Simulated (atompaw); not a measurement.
# Building the PAW (atompaw) potential for Pu (Z = 94) (LDA (PW92), scalar-relativistic).

The input file (atompaw 4.2.0.5):

```
Pu 94
LDA-PW scalarrelativistic loggrid 2001 logderivrange -6 5 276
7 7 6 5 0 0
7 1 0
6 2 0
5 3 6
0 0 0
c
c
c
c
c
v
v
c
c
c
c
v
v
c
c
c
v
c
v
3
3.00 2.35 2.55 2.10
n
n
y
0.45
n
y
0.35
n
custom polynom vanderbiltortho sinc
4 1 troulliermartins
2.45
3.00
2.55
2.45
3.00
3.00
3.00
2.00
PWSCFOUT
UPFDX 0.0125d0 UPFXMIN -7.d0 UPFZMESH 94.d0
END
```

Command:

```bash
atompaw < Pu.input > Pu.log
```

Resulting log (summary file):

```
Completed calculations for Pu (AE)

 Exchange-correlation type: LDA, Perdew-Wang correlation

 Radial integration grid is logarithmic
 r0 =   7.3908065E-05 h =   6.9473581E-03   n =      2001 rmax =   8.0000000E+01

 Scalar relativistic calculation

 AEatom converged in  35 iterations
   nz     =  94.00
   delta  =       1.469767814485E-14

 All Electron Orbital energies:
  n  l      occupancy      energy
  1  0      2.0000000E+00 -8.9903681E+03
  2  0      2.0000000E+00 -1.6948496E+03
  3  0      2.0000000E+00 -4.3077122E+02
  4  0      2.0000000E+00 -1.1099552E+02
  5  0      2.0000000E+00 -2.4806798E+01
  6  0      2.0000000E+00 -3.6202720E+00
  7  0      2.0000000E+00 -2.9671989E-01
  2  1      6.0000000E+00 -1.3964727E+03
  3  1      6.0000000E+00 -3.4845151E+02
  4  1      6.0000000E+00 -8.4145290E+01
  5  1      6.0000000E+00 -1.6388566E+01
  6  1      6.0000000E+00 -1.6565842E+00
  7  1      0.0000000E+00 -7.5411981E-02
  3  2      1.0000000E+01 -2.7962622E+02
  4  2      1.0000000E+01 -5.8035427E+01
  5  2      1.0000000E+01 -7.7913455E+00
  6  2      0.0000000E+00 -1.0915510E-01
  4  3      1.4000000E+01 -3.0635886E+01
  5  3      6.0000000E+00 -1.5628100E-01

 Total energy
   Total                    :   -59112.90043363602308

 ---
 Completed calculations for Pu (SC)

 Exchange-correlation type: LDA, Perdew-Wang correlation

 Radial integration grid is logarithmic
 r0 =   7.3908065E-05 h =   6.9473581E-03   n =      2001 rmax =   8.0000000E+01

 Scalar relativistic calculation

 SCatom converged in   4 iterations
   nz     =  94.00
   delta  =       7.066298835975E-15

 Valence Electron Orbital energies:
  n  l      occupancy      energy
   6  0      2.0000000E+00 -3.6202720E+00
   7  0      2.0000000E+00 -2.9671989E-01
   6  1      6.0000000E+00 -1.6565842E+00
   7  1      0.0000000E+00 -7.5411982E-02
   6  2      0.0000000E+00 -1.0915510E-01
   5  3      6.0000000E+00 -1.5628100E-01

 Total energy
   Total                    :   -59112.90043366393365
   Valence                  :    -1070.59799524558002

 PAW parameters:
       lmax =            3
         rc =    3.0127401460094938
        irc =         1529
   rc_shape =    2.3624181313475194
    rc_vloc =    2.5500398003821987
    rc_core =    2.1138783035075837
   Vloc: Norm-conserving Troullier-Martins with l= 4;e=   1.0000E+00
   Projector type: polynomial pseudization + Vanderbilt ortho.
   Sinc^2 compensation charge shape zeroed at   2.3624E+00

 Number of basis functions     8
 No.   n  nodes  l      Energy         Cp coeff         Occ
  1    6    5    0   -0.3620272E+01  0.2347856E+00  0.2000000E+01
  2    7    6    0   -0.2967199E+00  0.7572190E+01  0.2000000E+01
  3    6    4    1   -0.1656584E+01  0.5256749E+02  0.6000000E+01
  4    7    5    1   -0.7541198E-01  0.8601483E+03  0.0000000E+00
  5    6    3    2   -0.1091551E+00  0.3326039E+03  0.0000000E+00
  6  999    4    2    0.4500000E+00  0.1583531E+02  0.0000000E+00
  7    5    1    3   -0.1562810E+00 -0.4018408E+01  0.6000000E+01
  8  999    2    3    0.3500000E+00 -0.7925205E+00  0.0000000E+00

 Eigenvalues of overlap operator (in the basis of projectors):
    1        2.88087013E-01
    2        4.24515540E-01
    3        1.46716654E+00
    4        3.69848722E+00
    5        4.55068433E+01
    6        4.58429243E+01
    7        1.17488838E+03
    8        5.65642885E+03

 Orbital leakage outside PAW augmentation regions
   orb  is_core?  %out_of_sphere
   1 0    T           0.00
   2 0    T           0.00
   3 0    T           0.00
   4 0    T           0.00
   5 0    T           0.00
   6 0    F           0.38
   7 0    F          77.36
   2 1    T           0.00
   3 1    T           0.00
   4 1    T          -0.00
   5 1    T           0.00
   6 1    F           3.95
   7 1    F          95.79
   3 2    T           0.00
   4 2    T           0.00
   5 2    T           0.00
   6 2    F          56.29
   4 3    T           0.00
   5 3    F           4.62

 Summary of PAW energies
   Total valence energy     :  -1070.59799096336405
   Smooth energy            :      6.67850505575432
   One center               :  -1077.27649601911844
   Smooth kinetic           :     19.50928601482441
   Vloc energy              :    -15.28038567437975
   Smooth exch-corr         :    -10.48229402275827
   One-center xc            :   -942.33898359890873
```

The run took about 18 s on one core of a shared server CPU.
